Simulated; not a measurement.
Start from `C[N](C)[Mg][F]` and change one atom or group to get `C[N](C)[GaH2]`.

PBE0-D4/def2-TZVP geometries, multiplicity 1. Each molecule was computed in one conformer, which needn't be the lowest.

Scalar relativity is left out up to krypton.

```json
{"property": "HOMO–LUMO gap (PBE/def2-TZVPP) / eV", "`C[N](C)[Mg][F]`": "2.44"}
{"property": "LUMO energy (PBE/def2-TZVPP) / eV", "`C[N](C)[Mg][F]`": "-2.03"}
{"property": "size of the dipole moment (B3LYP/def2-TZVPP) / D", "`C[N](C)[Mg][F]`": "1.74"}
{"property": "LUMO energy (B3LYP/def2-TZVPP) / eV", "`C[N](C)[Mg][F]`": "-1.60"}
{"property": "HOMO energy (PBE0/def2-TZVPP) / eV", "`C[N](C)[Mg][F]`": "-5.70"}
{"property": "HOMO energy (ωB97M-V/def2-TZVPP) / eV", "`C[N](C)[Mg][F]`": "-8.00"}
```

**Question.** What does the change do to each property? (Best estimate.)

**Answer.** The program gave:
```json
{"property": "HOMO–LUMO gap (PBE/def2-TZVPP) / eV", "`C[N](C)[GaH2]`": "3.61", "shift": "1.17"}
{"property": "LUMO energy (PBE/def2-TZVPP) / eV", "`C[N](C)[GaH2]`": "-1.58", "shift": "0.45"}
{"property": "size of the dipole moment (B3LYP/def2-TZVPP) / D", "`C[N](C)[GaH2]`": "0.82", "shift": "-0.92"}
{"property": "LUMO energy (B3LYP/def2-TZVPP) / eV", "`C[N](C)[GaH2]`": "-1.09", "shift": "0.51"}
{"property": "HOMO energy (PBE0/def2-TZVPP) / eV", "`C[N](C)[GaH2]`": "-6.34", "shift": "-0.64"}
{"property": "HOMO energy (ωB97M-V/def2-TZVPP) / eV", "`C[N](C)[GaH2]`": "-8.60", "shift": "-0.60"}
```

With PBE0 the HOMO falls by 0.64 eV and the LUMO rises by 0.45 eV, so the gap widens by about 1.09 eV. PBE moves the HOMO by -0.72 eV and ωB97M-V by -0.60 eV. The zero-point energy changes by 33.4 kJ/mol with +3 modes. Dipoles are sizes alone; their direction can turn.

B3LYP here is the variant with VWN-RPA as its local correlation; programs differ in this.

Positive LUMOs are unbound, so they and the gaps depend on the basis.

Wall times of runs on species here (11 to 12 atoms): PBE0-D4/def2-TZVPP single point (2 runs), 1.8 to 3.2 s each; B97M-V/def2-TZVPP single point (2 runs), 4.5 to 11 s each; wB97M-V/def2-TZVPP single point (2 runs), 6.5 to 13 s each; PBE0-D4/def2-TZVP relaxation (2 runs), 12 to 25 s each; PBE0-D4/def2-TZVP vibrational analysis (2 runs), 1.8 to 2.8 min each. They ran on 4 threads of Arm Neoverse V1 or Intel Xeon Platinum 8488C. The hosts were shared with other jobs. The program was a development build.
